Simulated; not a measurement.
Reactions of CH4F2O2Si (`O[Si](O)(F)CF`).

Isolated molecules relaxed with PBE0-D4/def2-TZVP; ΔE leaves out vibrations. CCSD(T)/CBS is the MP2 limit (def2-TZVPP, def2-QZVPP) plus CCSD(T) − MP2 in def2-TZVPP, frozen cores. This one scheme is used for every species. def2 core potentials past Kr. For Sn outer-core shells are correlated without core-valence functions, which leaves a few kJ/mol of doubt a bond. Each species was taken in one conformer, which may not be the lowest.

| reaction | CCSD(T)/CBS(def2) (kcal/mol) |
| --- | --- |
| `O[Si](O)(F)CF` + H₂O → `O[Si](O)(O)CF` + H–F | ? |
| `O[Si](O)(F)CF` + `Cc1ccccc1` → `O[SiH](O)CF` + `Cc1ccc(F)cc1` | ? |
| `O[Si](O)(F)CF` + H₂ → `C[Si](O)(O)F` + H–F | -34.9 |
| `O[Si](O)(F)CF` → `O[C@@H](F)[Si@H](O)F` | 42.7 |
| `O[Si](O)(F)CF` + `O[SiH3]` → `O[Si](O)(F)O[SiH3]` + `CF` | -36.2 |
| `O[Si](O)(F)CF` + `C=C[SiH2][SnH3]` → `C=C[SiH2][Si](O)(O)F` + `F[CH2][SnH3]` | 15.2 |
| `O[Si](O)(F)CF` → `O[SiH2]C(O)(F)F` | 85.7 |

Problem. Fill in the missing values. (Estimate.)

Solution. The calculation gave: `O[Si](O)(F)CF` + H₂O → `O[Si](O)(O)CF` + H–F: +10.3 kcal/mol; `O[Si](O)(F)CF` + `Cc1ccccc1` → `O[SiH](O)CF` + `Cc1ccc(F)cc1`: +58.0 kcal/mol.

Largest T1 diagnostic: 0.013, for `C=C[SiH2][SnH3]`.

Wall-clock times of runs on species here: PBE0-D4/def2-TZVP vibrational analysis (12 runs), 0.15 s to 3.5 min each. They ran on 2 to 4 threads of various AMD EPYC, Arm Neoverse and Intel Xeon processors (where recorded), plus one NVIDIA H100 GPU for 3 of the runs. Some shared hosts and GPUs; development build.
